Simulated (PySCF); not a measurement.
A series of related molecules.

All values: CAM-B3LYP/def2-SVPD (PySCF) at GFN2-xTB geometries, gas phase, one conformer each. Core orbitals are frozen in the response; Δα² is half the sum of the squared differences of the principal polarisabilities.

(1) Rank by HOMO–LUMO gap, lowest first.
A. `C[SiH2]CC(=O)[SiH3]`
B. `CCCC(=O)[SiH3]`
C. `CCOC(=O)[SiH3]`

(2) Rank by mean static polarisability, highest first.
A. `CC[SiH2]C(=O)CC`
B. `CCC(=O)[SiH3]`
C. `C#C[C@H](C)C(=O)[SiH3]`
D. `CCOC(=O)[SiH3]`
E. `CCC(=O)[SiH2]OC`
F. `C(C[SiH2]C)(=O)[SiH3]`

## Answers

(1) A (8.11 eV), B (8.24 eV), C (9.75 eV).

(2) F (13.75 Å³), A (13.37 Å³), C (12.74 Å³), E (11.89 Å³), D (10.56 Å³), B (9.93 Å³).

All values together:

| SMILES | change | formula | μ (D) | HOMO (eV) | LUMO (eV) | α (Å³) | Δα (Å³) | electrons | α per electron (Å³) |
| --- | --- | --- | --- | --- | --- | --- | --- | --- | --- |
| CCC(=O)[SiH3] | parent | C3H8OSi | 2.85 | -8.27 | -0.03 | 9.93 | 2.36 | 48 | 0.207 |
| CC[SiH2]C(=O)CC | H on Si replaced by C2H5 | C5H12OSi | 2.12 | -8.14 | 0.15 | 13.37 | 3.39 | 64 | 0.209 |
| C[SiH2]CC(=O)[SiH3] | SiH2 inserted into a C-C bond | C3H10OSi2 | 2.34 | -8.25 | -0.13 | 13.75 | 3.23 | 64 | 0.215 |
| O=C([SiH3])C[SiH3] | C replaced by Si | C2H8OSi2 | 2.69 | -8.31 | -0.15 | 12.07 | 3.02 | 56 | 0.216 |
| CCCC(=O)[SiH3] | CH2 inserted into a C-C bond | C4H10OSi | 2.94 | -8.24 | 0.00 | 11.74 | 3.14 | 56 | 0.210 |
| C#C[C@H](C)C(=O)[SiH3] | H on C replaced by ethynyl | C5H8OSi | 2.69 | -8.38 | -0.24 | 12.74 | 2.23 | 60 | 0.212 |
| CCC(=O)[SiH2]OC | H on Si replaced by OCH3 | C4H10O2Si | 1.72 | -8.12 | 0.09 | 11.89 | 3.36 | 64 | 0.186 |
| CCOC(=O)[SiH3] | O inserted into a C-C bond | C3H8O2Si | 1.92 | -9.18 | 0.57 | 10.56 | 3.18 | 56 | 0.188 |

Conformers: `[CH3:1][CH2:2][C:3](=[O:4])[SiH3:5]` with C1–C2–C3–O4 -127°; `[CH3:1][CH2:2][SiH2:3][C:4](=[O:5])[CH2:6][CH3:7]` with C1–C2–Si3–C4 -61°, C2–Si3–C4–O5 -23°, Si3–C4–C6–C7 176°; `[CH3:1][SiH2:2][CH2:3][C:4](=[O:5])[SiH3:6]` with C1–Si2–C3–C4 65°, Si2–C3–C4–O5 -88°; `[O:1]=[C:2]([SiH3:3])[CH2:4][SiH3:5]` with O1–C2–C4–Si5 82°; `[CH3:1][CH2:2][CH2:3][C:4](=[O:5])[SiH3:6]` with C1–C2–C3–C4 -176°, C2–C3–C4–O5 -122°; `[CH:1]#[C:2][C@H:3]([CH3:4])[C:5](=[O:6])[SiH3:7]` with C2–C3–C5–O6 -110°; `[CH3:1][CH2:2][C:3](=[O:4])[SiH2:5][O:6][CH3:7]` with C1–C2–C3–O4 1°, C2–C3–Si5–O6 -160°, C3–Si5–O6–C7 -48°; `[CH3:1][CH2:2][O:3][C:4](=[O:5])[SiH3:6]` with C1–C2–O3–C4 84°, C2–O3–C4–O5 1°.

Q: Give the shifts from the parent, `CCC(=O)[SiH3]`.

A: 
| SMILES | change in μ (D) | change in HOMO (eV) | change in LUMO (eV) | change in mean α (Å³) |
| --- | --- | --- | --- | --- |
| CC[SiH2]C(=O)CC | -0.73 | +0.13 | +0.18 | +3.44 |
| C[SiH2]CC(=O)[SiH3] | -0.51 | +0.02 | -0.10 | +3.82 |
| O=C([SiH3])C[SiH3] | -0.16 | -0.04 | -0.12 | +2.14 |
| CCCC(=O)[SiH3] | +0.09 | +0.03 | +0.03 | +1.81 |
| C#C[C@H](C)C(=O)[SiH3] | -0.16 | -0.11 | -0.21 | +2.81 |
| CCC(=O)[SiH2]OC | -1.13 | +0.15 | +0.12 | +1.96 |
| CCOC(=O)[SiH3] | -0.93 | -0.91 | +0.60 | +0.63 |

Q: How closely does the mean polarisability follow the number of electrons in this set?

A: The correlation coefficient is 0.84; α per electron runs from 0.186 to 0.216 Å³.

Run times: 8 timed runs behind this (TDDFT CAM-B3LYP/def2-SVPD; inputs of 13 to 19 atoms) took 27 s to 1.9 min of wall time each (median 52 s), on one thread of Arm Neoverse N1 or Arm Neoverse V2. The hosts were shared with other jobs, which can slow a run.
